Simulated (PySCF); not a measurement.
How methods differ on the fine-structure interval of Cf(61+)

Cf(61+) [Kr] 4d1 [4d3/2^1, M_J = 3/2] → Cf(61+) [Kr] 4d1 [4d5/2^1, M_J = 5/2], as a difference of total energies. Computed with PySCF 2.14 in an uncontracted even-tempered set (16 s from 11 bohr⁻², ratio 2.8; 14 p from 14 bohr⁻², ratio 2.8; 9 d from 14 bohr⁻², ratio 2.8; 3 f from 51 bohr⁻², ratio 3), with the two-component X2C-1e Hamiltonian. Correlated levels: [Ar] 3d10 frozen; the 90 highest virtual spinors dropped. "Screened" scales the spin-orbit matrix elements by Boettger's factors to mimic the two-electron term; Breit and QED terms are absent.

```tsv
method	fine-structure interval (cm⁻¹)
GHF (screened spin-orbit)	697280
GMP2 (screened spin-orbit)	698850
GHF (bare spin-orbit)	778010
```
